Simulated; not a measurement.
C nanocrystals, hexagonal, H-capped: PBE-D4/def2-SVP single points on relaxed structures, gas phase. Binding counts from free atoms in the multiplicity of their measured ground term, without zero-point energy. The structures are stationary points that may keep the symmetry of their start.

(1) Estimate the order by binding per atom (eV), lowest first.
A. C24H30 (singlet)
B. C9H16 (singlet)
C. C33H36 (singlet)
D. C30H34 (singlet)
E. C48H46 (singlet)
F. C18H24 (singlet)

(1) B (4.51), F (4.90), A (4.98), D (5.12), C (5.17), E (5.36).

In full:

| species | atoms | state | geometry | HOMO (eV) | LUMO (eV) | gap (eV) | binding per atom (eV) | point group (within 0.1 Å) |
| --- | --- | --- | --- | --- | --- | --- | --- | --- |
| C9H16 | 25 | singlet | PBE-D4/def2-SVP | -6.51 | 0.59 | 7.10 | 4.51 | Cs |
| C18H24 | 42 | singlet | r2SCAN-D4/def2-SVP | -5.81 | 0.25 | 6.06 | 4.90 | D3h |
| C21H28 | 49 | singlet | PBE-D4/def2-SVP | -5.72 | 0.37 | 6.09 | 4.89 | Cs |
| C24H30 | 54 | singlet | PBE-D4/def2-SVP | -5.55 | 0.20 | 5.76 | 4.98 | – |
| C28H34 | 62 | singlet | PBE-D4/def2-SVP | -5.44 | 0.28 | 5.72 | 5.02 | – |
| C30H34 | 64 | singlet | PBE-D4/def2-SVP | -5.28 | 0.29 | 5.57 | 5.12 | – |
| C33H36 | 69 | singlet | PBE-D4/def2-SVP | -5.19 | 0.23 | 5.42 | 5.17 | – |
| C39H42 | 81 | singlet | PBE-D4/def2-SVP | -5.09 | 0.31 | 5.40 | 5.19 | – |
| C48H46 | 94 | singlet | PBE-D4/def2-SVP | -4.87 | 0.22 | 5.08 | 5.36 | – |
| C64H62 | 126 | singlet | PBE-D4/def2-SVP | -4.69 | 0.33 | 5.02 | 5.34 | – |

The gap (eV) runs from 5.02 (C64H62) to 7.10 (C9H16). It doesn't follow size steadily. The binding per atom (eV) runs from 4.51 (C9H16) to 5.36 (C48H46). It doesn't follow size steadily.

Run times: 41 of the runs behind this (inputs of 25 to 126 atoms) took 2.5 to 35 s of wall time each (median 12 s), on one NVIDIA H100 GPU, with 2 to 11 threads of AMD EPYC 7R13. For example: PBE-D4/def2-SVP single point (21 runs, 25 to 126 atoms), 2.5 to 23 s each on one NVIDIA H100 GPU, with 2 to 11 threads; r2SCAN-D4/def2-SVP relaxation (42 atoms), 29 s on one NVIDIA H100 GPU, with 2 threads. The times give a sense of scale, and aren't a controlled comparison. The hosts and some GPUs were shared, so the times are rough. The program was a development build.
